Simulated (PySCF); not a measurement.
Shieldings and the share of exact exchange

Molecule: `CC(C)[AsH2]`, C3H9As.

Atom-mapped SMILES (the numbers label the heavy atoms): `[CH3:1][CH:2]([CH3:3])[AsH2:4]`; H(Xn) means a hydrogen on atom n.

GIAO shieldings (ppm, equivalent atoms averaged) in PySCF 2.14 on the PBE0-D3(BJ)/def2-SVP geometry, basis pcSseg-2, gas phase, non-relativistic:

```tsv
functional	exact exchange (%)	σ(C2)	σ(C1/C3)	σ(As4)
BLYP	0	140.6	144.4	1441.1
BP86	0	147.0	149.1	1481.8
PBE	0	147.4	149.4	1494.9
B3LYP	20	147.9	149.6	1491.7
PBE0	25	155.7	155.3	1555.1
mPW1PW91	25	154.9	154.8	1545.6
HF	100	169.8	165.1	1673.2
```

Question: Fit each shielding as a line in the percentage of exact exchange.

Answer: σ(C2) = 145.8 + 0.25 x (rms 3.0 ppm); σ(C1/C3) = 148.3 + 0.18 x (rms 2.2 ppm); σ(As4) = 1477.1 + 2.02 x (rms 22.1 ppm). The functionals also differ in their semilocal parts, which the line can't hold; Hartree–Fock has no correlation at all.

Question: What does the line predict for BHandHLYP (50 %), and what does the run give?

Answer: σ(C2): 158.3 predicted, 156.8 computed; σ(C1/C3): 157.3 predicted, 155.9 computed; σ(As4): 1578.1 predicted, 1561.9 computed ppm.

Run times: 8 timed runs behind this (inputs of 13 atoms) took 29 to 61 s of wall time each (median 47 s), on one thread of Arm Neoverse V1. For example: HF/pcSseg-2 NMR shielding, 29 s; BLYP/pcSseg-2 NMR shielding, 61 s. This isn't a like-for-like benchmark. The hosts were shared with other jobs, which can slow a run.
